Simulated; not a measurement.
Pu II, configuration [Rn] 5f6 7s1.

Calculated with a radial shooting solver on a logarithmic mesh with Libxc functionals: Dirac Kohn-Sham, BLYP, spin-unpolarised, spherical densities, point nucleus; open shells fill j = l - 1/2 first.

Energy parts (eV):
| part | energy |
|---|---|
| total | -807994.70 |
| kinetic | 1004206.09 |
| electron-nucleus | -2098584.14 |
| Hartree | 299982.16 |
| exchange-correlation | -13598.81 |

Orbitals (lengths in bohr, moments of r in powers of bohr; r(90%) holds 90 % of the orbital's charge):
| orbital | occ. | eigenvalue (eV) | r(90%) | <r^2> | small-component weight |
|---|---|---|---|---|---|
| 1s1/2 | 2 | -122118.0 | 0.0245 | 0.0002456 | 1.34e-01 |
| 2s1/2 | 2 | -22995.45 | 0.0866 | 0.003608 | 3.18e-02 |
| 2p1/2 | 2 | -22182.18 | 0.0749 | 0.002476 | 3.19e-02 |
| 2p3/2 | 4 | -17916.06 | 0.0888 | 0.003639 | 2.67e-02 |
| 3s1/2 | 2 | -5846.668 | 0.210 | 0.02336 | 1.09e-02 |
| 3p1/2 | 2 | -5478.404 | 0.202 | 0.02095 | 1.09e-02 |
| 3p3/2 | 4 | -4489.770 | 0.229 | 0.02705 | 9.36e-03 |
| 3d3/2 | 4 | -3914.341 | 0.204 | 0.02024 | 9.26e-03 |
| 3d5/2 | 6 | -3716.356 | 0.211 | 0.02186 | 8.88e-03 |
| 4s1/2 | 2 | -1510.543 | 0.443 | 0.1079 | 4.00e-03 |
| 4p1/2 | 2 | -1343.855 | 0.445 | 0.1074 | 3.90e-03 |
| 4p3/2 | 4 | -1083.285 | 0.497 | 0.1344 | 3.31e-03 |
| 4d3/2 | 4 | -820.2159 | 0.503 | 0.1331 | 3.10e-03 |
| 4d5/2 | 6 | -772.6737 | 0.519 | 0.1416 | 2.96e-03 |
| 4f5/2 | 6 | -426.5230 | 0.523 | 0.1335 | 2.62e-03 |
| 4f7/2 | 8 | -413.9038 | 0.530 | 0.1377 | 2.56e-03 |
| 5s1/2 | 2 | -340.9484 | 0.903 | 0.4576 | 1.31e-03 |
| 5p1/2 | 2 | -275.2706 | 0.945 | 0.4953 | 1.22e-03 |
| 5p3/2 | 4 | -211.9699 | 1.06 | 0.6213 | 1.01e-03 |
| 5d3/2 | 4 | -116.3339 | 1.21 | 0.7808 | 8.08e-04 |
| 5d5/2 | 6 | -106.9494 | 1.25 | 0.8352 | 7.62e-04 |
| 6s1/2 | 2 | -54.4783 | 2.02 | 2.260 | 3.13e-04 |
| 6p1/2 | 2 | -35.6690 | 2.31 | 2.873 | 2.46e-04 |
| 6p3/2 | 4 | -25.8400 | 2.70 | 3.896 | 1.81e-04 |
| 7s1/2 | 1 | -8.9332 | 5.46 | 16.01 | 4.21e-05 |
| 5f5/2 | 6 | -8.0137 | 2.34 | 2.540 | 3.31e-04 |
| 5f7/2 | 0 | -7.0141 | 2.47 | 2.811 | 3.11e-04 |

The highest occupied level is 5f5/2 at -8.014 eV. For comparison, the ionisation energy in NIST's Atomic Spectra Database is 11.5 eV (semi-empirical). In exact Kohn-Sham theory the highest level is minus the ionisation energy, but local and semilocal functionals leave it too shallow, through self-interaction and a potential that decays too fast; potentials with the right tail come closer. The density falls to 0.001 e/bohr^3 at r = 4.59 bohr.

Beside tabulated values, note that spin-unpolarised runs miss the spin-polarisation part of the exchange energy of open shells.

Timing: the calculation behind this took 0.3 s of wall time on one thread (processor not recorded).
